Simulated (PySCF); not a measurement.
## Ra(II) with different ligands

Computed with PySCF 2.14.0, PBE0, def2-SVP on the ligands, density fitting, scalar-relativistic core potentials, no spin-orbit coupling, vacuum. The metal has CRENBL with ECP78. Each complex is relaxed within the symmetry of a template of the same shape. Distances are means of the shortest metal–ligand contacts, charges and spins Mulliken's; removal energies are rigid, with the ligand's formal charge and no counterpoise, so too large; for an anion taken off a cation in vacuum most of it is the attraction of opposite charges, and multiply charged cations can part far more cheaply with an electron moved from ligand to metal. Ligands: NC cyanide bound by N.

```csv
complex,point group,M–first ligand (Å),charge on M (e),dipole (D),HOMO–LUMO gap (eV),removal of one first-named ligand (eV),"strongest infrared band, degenerate modes summed (cm⁻¹)",unstable modes (below −25 cm⁻¹)
Ra(OH)2,C2v,2.346,1.06,4.66,4.79,8.95,–,0
Ra(OCH3)2,Cs,2.358,1.19,6.27,4.17,7.80,–,not given
Ra(NC)2,C2v,2.573,1.27,8.42,4.80,6.72,–,not given
```

Problem. What does the calculation give for Ra(NO3)2?

Solution. point group: D2d, M–first ligand (Å): 2.693, charge on M (e): 1.32, dipole (D): 0.00, HOMO–LUMO gap (eV): 5.83, removal of one first-named ligand (eV): 6.97, strongest infrared band, degenerate modes summed (cm⁻¹): 1731, unstable modes (below −25 cm⁻¹): 0.
```xyz
9

Ra    0.0000    0.0000    0.0000
O     0.7631    0.7631    2.4674
O    -0.7631   -0.7631    2.4674
N     0.0000    0.0000    3.1366
O     0.0000    0.0000    4.3329
O     0.7631   -0.7631   -2.4674
O    -0.7631    0.7631   -2.4674
N     0.0000    0.0000   -3.1366
O     0.0000    0.0000   -4.3329
```

Moved off a saddle point of the template and relaxed again: Ra(OH)2, Ra(OCH3)2, Ra(NC)2. One start shape was tried for each, so a minimum needn't be the lowest isomer.

Timing: 15 timed runs behind this (inputs of 5 to 11 atoms) took 0.3 s to 2.2 min of wall time each (median 20 s), on 2 to 4 threads of Arm Neoverse V2 or Intel Xeon Platinum 8488C (Sapphire Rapids). The hosts were shared with other jobs, which can slow a run.
